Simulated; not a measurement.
The numbers below are computed, except where a source is named.
Er4+, 64 electrons, occupied as [Xe] 4f9.75 5f0.25 (fractional occupations, a model configuration). Code: a radial shooting solver on a logarithmic mesh with Libxc functionals. Model: non-relativistic Kohn-Sham, PBE, spin-unpolarised, spherical densities, point nucleus; relativity is left out, which matters for an element this heavy.

X-ray form factor f0, the Fourier transform of the density (f0(0) = 64):

sin(theta)/lambda (1/angstrom),f0 (electrons)
0.05,63.386
0.1,61.680
0.15,59.176
0.2,56.170
0.25,52.919
0.3,49.642
0.4,43.558
0.5,38.411
0.6,34.097
0.8,27.222
1,22.213
1.25,18.164
1.5,15.672
2,12.150

Cost: the calculation behind this took 0.16 s of wall time on one thread (processor not recorded).
